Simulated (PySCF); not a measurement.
**29Si chemical shifts**

Method: shieldings: GIAO PBE0/pcSseg-1, GFN2-xTB structure, in PySCF 2.14.0 with density-fitted response routines (single conformer, in vacuum, one averaged value for each set of equivalent atoms, relativity neglected).

Shieldings were converted by a linear fit to measured shifts: 29Si: δ = 279.94 − 0.822σ (rms 8.9 ppm, 72 shifts, 25.8 ppm with the 6 outliers that the fit left out vs TMS, solution or neat liquid). Occasional misses reach two or three times the rms, and more in compound classes unlike the fitted ones.

Q: Give the 29Si shifts of `F[C@@H]1O[C@@H](O[SiH3])[SiH2]1`, `C=CO[C@@H]1CO[SiH2]C1`, `CC(=S)C1=C[Si@@H](N[SiH3])C=C1`, `C[C@@H]1COCC(=O)[SiH2]1`.

A: 
```csv
compound,environment,δ (ppm)
[F:1][C@@H:2]1[O:3][C@@H:4]([O:5][SiH3:6])[SiH2:7]1,"Si7: silicon bonded to 2 C, 2 H, in a 4-membered ring",-17.6
[F:1][C@@H:2]1[O:3][C@@H:4]([O:5][SiH3:6])[SiH2:7]1,"Si6: silicon bonded to O, 3 H",-45.7
C=CO[C@@H]1CO[SiH2]C1,"silicon bonded to C, O, 2 H, in a 5-membered ring",-8.4
[CH3:1][C:2](=[S:3])[C:4]1=[CH:5][Si@@H:6]([NH:7][SiH3:8])[CH:9]=[CH:10]1,"Si6: silicon bonded to 2 C, N, H, in a 5-membered ring",-14.1
[CH3:1][C:2](=[S:3])[C:4]1=[CH:5][Si@@H:6]([NH:7][SiH3:8])[CH:9]=[CH:10]1,"Si8: silicon bonded to N, 3 H",-50.7
C[C@@H]1COCC(=O)[SiH2]1,"silicon bonded to 2 C, 2 H, in a 6-membered ring",-60.4
```

Q: Order these by 29Si shift, lowest first.
A. O=C[C@@]1([SiH3])C[C@H]1CO
B. C=CO[Si@H]1CCOC1
C. C=CCO[Si@H](C)C=O

A: A (-58.5 ppm, silicon bonded to C, 3 H), C (-32.2 ppm, silicon bonded to 2 C, O, H), B (-6.8 ppm, silicon bonded to 2 C, O, H, in a 5-membered ring).

Timing: 7 timed runs behind this (PBE0/pcSseg-1 NMR shielding; inputs of 14 to 21 atoms) took 26 s to 2.8 min of wall time each (median 74 s), on one thread of Arm Neoverse N1 or Arm Neoverse V2. The hosts were shared with other jobs, which can slow a run.
